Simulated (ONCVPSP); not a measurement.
# Pseudopotential generation for neodymium: ONCV, PBE, scalar-relativistic.

ONCVPSP 4.0.1 input, shortened (lines: element, Z, core and valence counts, functional; n l f; lmax; l rc ep ncon nbas qcut; lloc lpopt rc5 dvloc0; l nproj debl; icmod fcfact rcfact), PBE, scalar-relativistic:

```
  Nd 60.00   10    4        4      upf
    1    0    2.00
    2    0    2.00
    2    1    6.00
    3    0    2.00
    3    1    6.00
    3    2   10.00
    4    0    2.00
    4    1    6.00
    4    2   10.00
    5    0    2.00
    4    3    3.00
    5    1    6.00
    5    2    1.00
    6    0    2.00
    3
    0    2.75    0.00    3    7    2.70
    1    2.40    0.00    4    7    5.80
    2    2.80    0.00    4    8    5.80
    3    1.60    0.00    4    7   12.70
    3    5    1.60    0.00
    0    1    3.20
    1    2    3.00
    2    2    1.00
    3    0    1.40
    3    3.75    1.35
```

All-electron outer shells of the reference configuration (PBE, scalar-relativistic, ld1.x):

```tsv
shell	level (eV)	outermost node (bohr)	outermost maximum (bohr)
5s	-43.70	0.72	1.31
5p	-24.67	0.77	1.48
4f	-6.90	–	0.65
6s	-3.87	1.74	3.60
5d	-2.92	0.87	2.08
```

(1) Does this generation succeed?

## Answers

(1) No. ONCVPSP 4.0.1 stopped with "ERROR pspot: first pseudo wave function has node, program will stop": the optimised pseudo-wave of the first projector has a node, so the radial equation cannot be inverted for a potential. It happened in the s channel.

The ONCVPSP run behind this lasted 0.5 s of wall time on one thread (processor not recorded).
